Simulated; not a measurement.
The structure below was handed to an optimiser as a first guess. [AgF]+, multiplicity 4.

```xyz
2

Ag    -0.5219    -0.4173    -0.7088
F      0.5219     0.4173     0.7088
```
Charge +1, spin multiplicity 4.

Task: Where does a relaxation with r2SCAN/def2-TZVP with def2 ECPs, unrestricted take it?

Result: After 5 energy evaluations the energy has fallen by 4.11 kJ/mol and the intended bonds are there. The end point (C∞v): minimum.

Final geometry:
Bonds (Å): Ag1–F2 2.155.

At this level the state lies 453.2 kJ/mol above the end found at multiplicity 2. At the end point <S²> = 3.75. Spin–orbit coupling is left out, which matters for heavy atoms. Bonds are judged by distance (1.2 times the sum of covalent radii, 1.32 for bridging hydrogen, 1.5 where pieces are held stiffly; atoms across a flat four-ring of two O, N, S or halogen bridges, and doubly bridged s-block atoms, are not joined).
